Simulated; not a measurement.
Species: No2+. Configuration: [Rn] 5f13 6f1 (not the ground configuration).

Calculated with a radial shooting solver on a logarithmic mesh with Libxc functionals: scalar-relativistic Kohn-Sham, PBE, spin-polarised, spherical densities, finite nucleus; open shells are filled with parallel spins first (spin-orbit coupling, left out, can overturn this in heavy ions); Fermi nuclear charge, rms radius 5.9 fm (estimated from 0.836 A^(1/3) + 0.57 fm).

Energy parts (Ry):
| part | energy |
|---|---|
| total | -73080.3432 |
| kinetic | 90309.8494 |
| electron-nucleus | -188874.0676 |
| Hartree | 26625.1852 |
| exchange-correlation | -1141.3102 |

Orbitals (lengths in bohr, moments of r in powers of bohr; r(max) is where P^2 peaks):
1s down: occ. 1; eigenvalue (Ry) -11022.19; r(max) 0.006633
1s up: occ. 1; eigenvalue (Ry) -11022.19; r(max) 0.006633
2s up: occ. 1; eigenvalue (Ry) -2149.047; r(max) 0.04084
2s down: occ. 1; eigenvalue (Ry) -2149.046; r(max) 0.04084
2p up: occ. 3; eigenvalue (Ry) -1711.256; r(max) 0.03612
2p down: occ. 3; eigenvalue (Ry) -1711.255; r(max) 0.03612
3s up: occ. 1; eigenvalue (Ry) -561.0966; r(max) 0.1166
3s down: occ. 1; eigenvalue (Ry) -561.0848; r(max) 0.1166
3p up: occ. 3; eigenvalue (Ry) -442.3283; r(max) 0.1221
3p down: occ. 3; eigenvalue (Ry) -442.3155; r(max) 0.1221
3d up: occ. 5; eigenvalue (Ry) -355.3308; r(max) 0.1004
3d down: occ. 5; eigenvalue (Ry) -355.3206; r(max) 0.1004
4s up: occ. 1; eigenvalue (Ry) -152.3662; r(max) 0.2584
4s down: occ. 1; eigenvalue (Ry) -152.3587; r(max) 0.2585
4p up: occ. 3; eigenvalue (Ry) -113.7438; r(max) 0.2815
4p down: occ. 3; eigenvalue (Ry) -113.7378; r(max) 0.2815
4d up: occ. 5; eigenvalue (Ry) -80.58451; r(max) 0.2839
4d down: occ. 5; eigenvalue (Ry) -80.57763; r(max) 0.2839
4f up: occ. 7; eigenvalue (Ry) -47.48801; r(max) 0.2421
4f down: occ. 7; eigenvalue (Ry) -47.47683; r(max) 0.2421
5s up: occ. 1; eigenvalue (Ry) -36.67436; r(max) 0.5237
5s down: occ. 1; eigenvalue (Ry) -36.64043; r(max) 0.5235
5p up: occ. 3; eigenvalue (Ry) -24.21588; r(max) 0.5884
5p down: occ. 3; eigenvalue (Ry) -24.17318; r(max) 0.5882
5d up: occ. 5; eigenvalue (Ry) -12.75005; r(max) 0.6542
5d down: occ. 5; eigenvalue (Ry) -12.70194; r(max) 0.6539
6s up: occ. 1; eigenvalue (Ry) -6.54417; r(max) 1.091
6s down: occ. 1; eigenvalue (Ry) -6.50515; r(max) 1.092
6p up: occ. 3; eigenvalue (Ry) -3.64289; r(max) 1.332
6p down: occ. 3; eigenvalue (Ry) -3.61459; r(max) 1.334
5f up: occ. 7; eigenvalue (Ry) -2.33256; r(max) 0.7802
5f down: occ. 6; eigenvalue (Ry) -2.28690; r(max) 0.7801
6f up: occ. 1; eigenvalue (Ry) -0.47419; r(max) 5.245

The highest occupied level is 6f up at -6.452 eV. The spin density at the nucleus is -4.96 e/bohr^3 (1s 0.02, 2s -0.97, 3s -6.83, 4s 6.39, 5s -20.12, 6s 16.55). Spin moment in Bohr magnetons: 2. The density falls to 0.001 e/bohr^3 at r = 3.72 bohr.

Run time: the calculation behind this took 0.54 s of wall time on one thread (processor not recorded).
